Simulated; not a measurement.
Results of a calculation; reference values are marked as such.
Species: Ag38+. Configuration: [He] 2s2 2p5 (the NIST ground configuration). Level of theory: Dirac Kohn-Sham, PW91, spin-unpolarised, spherical densities, point nucleus; open shells fill j = l - 1/2 first (a radial shooting solver on a logarithmic mesh with Libxc functionals).

Unscreened Slater integrals over Kohn-Sham orbitals (eV). Large and small components are both included.

| integral | value |
|---|---|
| F0(2p3/2,2p3/2) | 214.95 |
| F2(2p3/2,2p3/2) | 102.74 |
| F0(2p3/2,2p1/2) | 219.45 |
| G2(2p3/2,2p1/2) | 102.01 |
| F0(2p3/2,2s1/2) | 198.39 |
| G1(2p3/2,2s1/2) | 111.81 |
| F0(2p3/2,1s1/2) | 291.29 |
| G1(2p3/2,1s1/2) | 53.204 |
| F0(2p1/2,2p1/2) | 224.34 |
| F0(2p1/2,2s1/2) | 201.77 |
| G1(2p1/2,2s1/2) | 110.28 |
| F0(2p1/2,1s1/2) | 306.31 |
| G1(2p1/2,1s1/2) | 56.005 |
| F0(2s1/2,2s1/2) | 187.90 |
| F0(2s1/2,1s1/2) | 265.89 |
| G0(2s1/2,1s1/2) | 27.968 |
| F0(1s1/2,1s1/2) | 825.96 |

Timing: the calculation behind this took 0.04 s (wall time) on one thread (processor not recorded).
